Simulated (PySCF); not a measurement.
Optical rotation: `C1S(=O)(=O)C[C@@H](F)[C@@H]1F`, C4H6F2O2S

Geometry (Å), atoms numbered from 1 in this order:
```xyz
15

O    -1.5150    2.0385   -0.2756
S    -0.7485    1.1716    0.5665
O    -0.7193    1.4589    1.9683
C    -1.2405   -0.5802    0.3036
C    -0.1529   -1.1444   -0.5767
F    -0.4104   -0.8591   -1.8968
C     1.1840   -0.4690   -0.2077
F     1.5895   -0.9853    1.0003
C     0.9602    1.0187   -0.0948
H    -1.2665   -1.0630    1.2746
H    -2.2104   -0.6001   -0.1821
H    -0.0643   -2.2359   -0.5042
H     1.9611   -0.7319   -0.9368
H     1.6477    1.4840    0.6037
H     0.9809    1.5051   -1.0642
```

Computed with TDDFT B3LYP/def2-SVPD circular dichroism and optical rotation, one conformer, gas phase in PySCF 2.14.0. Geometry: GFN2-xTB.

Singlets 7 and 8 lie within 0.01 eV of each other, so their separate moments and overlaps can depend on how they mix.

Stereocentres: C5 S, C7 S.

Q: What is the specific rotation at 633, 589.3, 546, 436, 405, 365, 355 nm?

A: [α] in deg dm⁻¹ (g/mL)⁻¹:
```
λ (nm)  origin-invariant length gauge  modified velocity gauge  length gauge (centre of mass)  isotropic polarisability (au)
   633                           +1.1                     +0.6                           +1.1                           73.1
 589.3                           +1.4                     +0.9                           +1.4                           73.3
   546                           +1.8                     +1.3                           +1.9                           73.6
   436                           +4.5                     +4.1                           +4.6                           74.6
   405                           +6.1                     +5.9                           +6.2                           75.1
   365                           +9.7                    +10.1                           +9.9                           75.9
   355                          +11.0                    +11.6                          +11.3                           76.2
```

The first excitation lies at 7.39 eV (168 nm) with R = +0.3 × 10⁻⁴⁰ esu² cm² (velocity form).

The PySCF run behind this (15 atoms in its input) needed 1.9 min of wall time on one thread of Arm Neoverse V1, with a peak memory of 1 GiB. The host was shared with other jobs.
